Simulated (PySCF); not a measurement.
Ligand exchange on a metal centre used in film growth or etching (W NH2-CH3). Isolated molecules, 0 K electronic values unless said otherwise. One relaxed conformer stands for each flexible species; it need not be the lowest.

The LUMO from two functionals at the same geometries (r2SCAN-D4/def2-SVP), both in PySCF: PBE-D3(BJ)/def2-TZVP and B3LYP-D3(BJ)/def2-TZVP. B3LYP has the VWN-RPA correlation part, as in Gaussian. 

```
species                                       PBE-D3(BJ)/def2-TZVP (eV)
--------------------------------------------  -------------------------
3 of 6 NH2 replaced by CH3 ([W(NH2)3(CH3)3])                      -2.76
4 of 6 NH2 replaced by CH3 ([W(NH2)2(CH3)4])                      -2.55
5 of 6 NH2 replaced by CH3 ([W(NH2)(CH3)5])                       -3.14
6 of 6 NH2 replaced by CH3 ([W(CH3)6])                            -2.93
```

**Question.** What does B3LYP-D3(BJ)/def2-TZVP give for each?

**Answer.** 
- 3 of 6 NH2 replaced by CH3 ([W(NH2)3(CH3)3]): -2.15
- 4 of 6 NH2 replaced by CH3 ([W(NH2)2(CH3)4]): -1.90
- 5 of 6 NH2 replaced by CH3 ([W(NH2)(CH3)5]): -2.48
- 6 of 6 NH2 replaced by CH3 ([W(CH3)6]): -2.25
Over these rows, drawn at random from the members with no instability flagged (it was tested for open shells, ions and some series alone), PBE minus B3LYP-D3(BJ): mean -0.65 eV, from -0.68 eV to -0.61 eV.
